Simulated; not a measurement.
Consider the substitution at a C–C bond: `C/C=N\[SiH2]Cl` + `[NH2][W]([OH])(=[S])=[S]` → `C[O][W]([NH2])(=[S])=[S]` + `C=N[SiH2]Cl`.

Program: an electronic-structure code. Geometries: PBE0-D4/def2-TZVP. ΔE: electronic, gas phase. CBS: MP2 limit from def2 TZ/QZ plus the TZ coupled-cluster correction, frozen cores. Functionals use def2-TZVPP. Elements past krypton have def2 core potentials. For W outer-core shells are correlated without core-valence functions, which leaves a few kJ/mol of doubt a bond. Each species was taken in one conformer, which may not be the lowest.

CCSD(T)/CBS gives +0.65 eV.

(1) Another level gave +0.62 eV. Which?
A. HF/def2-TZVPP
B. SCS-MP2/def2-TZVPP
C. ωB97X-V/def2-TZVPP
D. PBE/def2-TZVPP

Largest T1 diagnostic among the species: 0.022, so the coupled-cluster value is less sure than usual.

## Answers

(1) C. ωB97X-V 0.62, PBE 0.69, SCS-MP2/def2-TZVPP 0.58, HF/def2-TZVPP 0.54 eV.

In def2-TZVPP, CCSD(T) changes the Hartree–Fock value by +0.06 eV (the triples alone add −0.00 eV) and MP2 changes it by +0.09 eV.

CCSD(T)/CBS has its own doubt, a few kJ/mol and more with outer-core shells, so smaller differences from it don't rank the levels.

Wall-clock times of runs on species here (8 to 11 atoms): PBE0-D4/def2-TZVPP single point (4 runs), 3.1 to 4.3 s each; CCSD(T)/def2-TZVPP single point (4 runs), 70 s to 10 min each. They ran on 2 to 8 threads of Arm Neoverse V1 or Arm Neoverse V2. The hosts were shared, and the program was a development build.
